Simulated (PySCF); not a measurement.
Species: C5H9NOSi.
Bonds: C1–O2, O2–Si3, Si3–N4, N4–C5 (aromatic), C5–C6 (aromatic), C6–C7 (aromatic), C7–C8 (aromatic), N4–C8 (aromatic). Hydrogens: H9, H10, H11 on C1; H12, H13 on Si3; H14 on C5; H15 on C6; H16 on C7; H17 on C8.

Computed with PySCF at wB97X-D/def2-SVPD, non-relativistic, on one gas-phase PBE0-D3(BJ)/def2-SVP geometry that isn't relaxed in the solvent. The solvent is an IEF-PCM continuum (cavity from Bondi-type radii × 1.2), and excitations are vertical TDDFT with non-equilibrium linear response and a frozen core. The model holds no explicit solvent molecules, cavitation or dispersion.

Gas-phase singlets (H = HOMO, L = LUMO):

```tsv
state	E (eV)	λ (nm)	f	leading configurations
S1	6.131	202	0.069	H→L 79%, H→L+1 9%
S2	6.354	195	0.006	H→L+1 71%, H→L+3 9%
S3	6.516	190	0.045	H-1→L 39%, H→L+7 17%, H→L+2 10%
S4	6.807	182	0.070	H→L+2 51%, H→L+4 13%, H→L+3 12%
S5	7.211	172	0.057	H-1→L+1 30%, H→L+5 26%, H→L+6 23%
```

Problem. What are the lowest 5 singlets in chloroform (ε = 4.711)?

Solution. 
| state | E (eV) | λ (nm) | f | leading configurations | change by rank (eV) |
| --- | --- | --- | --- | --- | --- |
| S1 | 6.102 | 203 | 0.121 | H→L 80% | -0.029 |
| S2 | 6.414 | 193 | 0.001 | H→L+1 70%, H→L+3 10% | +0.060 |
| S3 | 6.536 | 190 | 0.063 | H-1→L 50%, H→L+7 18%, H→L+2 9% | +0.020 |
| S4 | 6.897 | 180 | 0.089 | H→L+2 66%, H→L 10% | +0.090 |
| S5 | 7.290 | 170 | 0.106 | H-1→L+1 36%, H→L+6 20%, H→L+5 20% | +0.079 |

Problem. How does the list change in water (ε = 78.36)?

Solution. 
```json
{"state": "S1", "E (eV)": "6.135", "λ (nm)": "202", "f": "0.113", "leading configurations": "H→L 82%", "change by rank (eV)": "+0.004"}
{"state": "S2", "E (eV)": "6.436", "λ (nm)": "193", "f": "0.000", "leading configurations": "H→L+1 72%", "change by rank (eV)": "+0.082"}
{"state": "S3", "E (eV)": "6.561", "λ (nm)": "189", "f": "0.058", "leading configurations": "H-1→L 53%, H→L+7 19%", "change by rank (eV)": "+0.045"}
{"state": "S4", "E (eV)": "6.963", "λ (nm)": "178", "f": "0.074", "leading configurations": "H→L+2 68%, H→L 9%", "change by rank (eV)": "+0.156"}
{"state": "S5", "E (eV)": "7.336", "λ (nm)": "169", "f": "0.100", "leading configurations": "H-1→L+1 43%, H→L+6 19%, H→L+5 15%", "change by rank (eV)": "+0.125"}
```

Problem. How do the frontier levels move from gas to water?

Solution. 
```json
{"orbital": "LUMO+2", "gas (eV)": "2.54", "solvent (eV)": "2.64", "change (eV)": "+0.10", "Löwdin shares, gas": "Si3 38 %, H13 14 %, H12 12 %, O2 6 %", "Löwdin shares, solvent": "Si3 22 %, H13 11 %, C1 9 %, N4 9 %"}
{"orbital": "LUMO+1", "gas (eV)": "2.23", "solvent (eV)": "2.32", "change (eV)": "+0.09", "Löwdin shares, gas": "Si3 19 %, C1 11 %, C8 10 %, C5 7 %", "Löwdin shares, solvent": "Si3 20 %, C1 12 %, C8 9 %, C5 8 %"}
{"orbital": "LUMO", "gas (eV)": "1.97", "solvent (eV)": "1.99", "change (eV)": "+0.02", "Löwdin shares, gas": "Si3 26 %, C5 9 %, C8 9 %, O2 8 %", "Löwdin shares, solvent": "Si3 20 %, C5 13 %, C8 12 %, N4 11 %"}
{"orbital": "HOMO", "gas (eV)": "-8.11", "solvent (eV)": "-8.22", "change (eV)": "-0.11", "Löwdin shares, gas": "C5 27 %, C8 27 %, C7 15 %, C6 15 %", "Löwdin shares, solvent": "C5 27 %, C8 27 %, C7 15 %, C6 15 %"}
{"orbital": "HOMO-1", "gas (eV)": "-9.05", "solvent (eV)": "-9.18", "change (eV)": "-0.13", "Löwdin shares, gas": "N4 27 %, C6 25 %, C7 24 %, C8 7 %", "Löwdin shares, solvent": "N4 28 %, C6 24 %, C7 24 %, C8 7 %"}
{"orbital": "HOMO-2", "gas (eV)": "-10.48", "solvent (eV)": "-10.39", "change (eV)": "+0.09", "Löwdin shares, gas": "O2 54 %, C1 14 %, Si3 9 %, H11 7 %", "Löwdin shares, solvent": "O2 52 %, C1 14 %, Si3 9 %, H11 8 %"}
{"orbital": "HOMO-3", "gas (eV)": "-11.10", "solvent (eV)": "-11.02", "change (eV)": "+0.08", "Löwdin shares, gas": "O2 49 %, C1 16 %, Si3 8 %, H10 8 %", "Löwdin shares, solvent": "O2 47 %, C1 17 %, Si3 8 %, H10 8 %"}
```

The HOMO–LUMO gap goes from 10.08 to 10.21 eV. Rows go by rank; for LUMO+1 and LUMO+2 the atom shares or the degeneracy differ between the runs, so the row needn't follow one orbital.

Shape of the structure used: `[CH3:1][O:2][SiH2:3][n:4]1[cH:5][cH:6][cH:7][cH:8]1`: C1–O2–Si3–N4 56°, O2–Si3–N4–C5 71°.

Time and hardware: 3 timed runs behind this (TDDFT wB97X-D/def2-SVPD; inputs of 17 atoms) needed 1.7 to 2.1 min of wall time each, on one thread (processor not recorded).
